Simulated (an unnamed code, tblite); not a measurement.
Forces on (OMe)2Ti(OSiH2)2O (C2H10O5Si2Ti) at its PBE-D4/def2-SVP geometry. The state is a singlet with charge 0.

The xTB rows come from tblite.

GFN2-xTB (tblite), largest force 1.41 eV/Å:

```xyz
20
positions Å, forces eV/Å
Ti   -0.375    0.113   -0.020    0.131   -0.065   -0.205
O    -0.291   -0.046   -1.785    0.052    0.056    0.930
C     0.213   -0.341   -3.052    0.159   -0.065   -0.165
O    -2.022    0.583    0.493    0.715   -0.203   -0.187
C    -3.325    0.896    0.094   -0.141    0.030   -0.091
O     0.157   -1.436    0.788    1.038    0.078    0.705
Si    1.446   -1.827    1.786   -0.836    0.841   -0.770
O     2.375   -0.451    2.034   -0.695    0.137   -0.479
Si    2.227    1.153    1.559   -1.160   -0.420   -0.689
O     0.875    1.303    0.581    0.906   -0.470    0.747
H    -0.582   -0.226   -3.823    0.205   -0.013    0.326
H     0.591   -1.387   -3.100   -0.142    0.317    0.090
H     1.050    0.344   -3.318   -0.276   -0.180    0.153
H    -3.594    1.929    0.411    0.177   -0.354   -0.078
H    -4.055    0.197    0.562    0.324    0.202   -0.127
H    -3.445    0.831   -1.012    0.152   -0.008    0.361
H     2.300   -2.870    1.126   -0.237    0.520    0.119
H     0.930   -2.308    3.110    0.148    0.346   -0.441
H     2.070    2.009    2.781   -0.063   -0.440   -0.385
H     3.456    1.534    0.786   -0.457   -0.309    0.187
```

PBE-D4/def2-TZVP (unnamed code), largest force 0.85 eV/Å:

```
Ti 0.100 -0.019 0.094
O -0.025 -0.011 -0.262
C 0.209 -0.121 -0.534
O -0.198 0.063 0.150
C -0.568 0.136 -0.172
O 0.545 -0.425 0.498
Si -0.140 0.587 -0.250
O -0.318 0.063 -0.203
Si -0.400 -0.477 -0.189
O 0.700 0.175 0.458
H 0.186 -0.019 0.248
H -0.117 0.279 0.061
H -0.234 -0.163 0.118
H 0.127 -0.273 -0.071
H 0.242 0.158 -0.108
H 0.065 0.010 0.302
H -0.087 0.127 0.057
H 0.050 0.066 -0.141
H -0.001 -0.107 -0.130
H -0.138 -0.051 0.075
```

r2SCAN-D4/def2-TZVP (unnamed code), largest force 1.12 eV/Å:

```
Ti 0.104 -0.021 0.093
O 0.011 -0.022 -0.190
C 0.269 -0.154 -0.667
O -0.143 0.040 0.029
C -0.698 0.168 -0.207
O 0.849 -0.298 0.671
Si -0.183 0.848 -0.350
O -0.656 0.134 -0.433
Si -0.567 -0.695 -0.254
O 0.910 -0.059 0.658
H 0.347 -0.037 0.444
H -0.209 0.511 0.095
H -0.425 -0.306 0.201
H 0.214 -0.502 -0.134
H 0.428 0.301 -0.204
H 0.118 0.017 0.542
H -0.207 0.268 0.148
H 0.121 0.128 -0.325
H 0.023 -0.222 -0.301
H -0.307 -0.100 0.182
```

Wall times with 20 atoms in the input: PBE-D4/def2-TZVP single point in the unnamed code, 4.2 s on one NVIDIA H100 GPU, with 2 threads; r2SCAN-D4/def2-TZVP single point in the unnamed code, 6.5 s on one NVIDIA H100 GPU, with 2 threads. They ran on 2 threads of AMD EPYC 7R13, plus one NVIDIA H100 GPU. The times give a sense of scale, and aren't a controlled comparison. The hosts and some GPUs were shared with other jobs. The unnamed code was a development build.
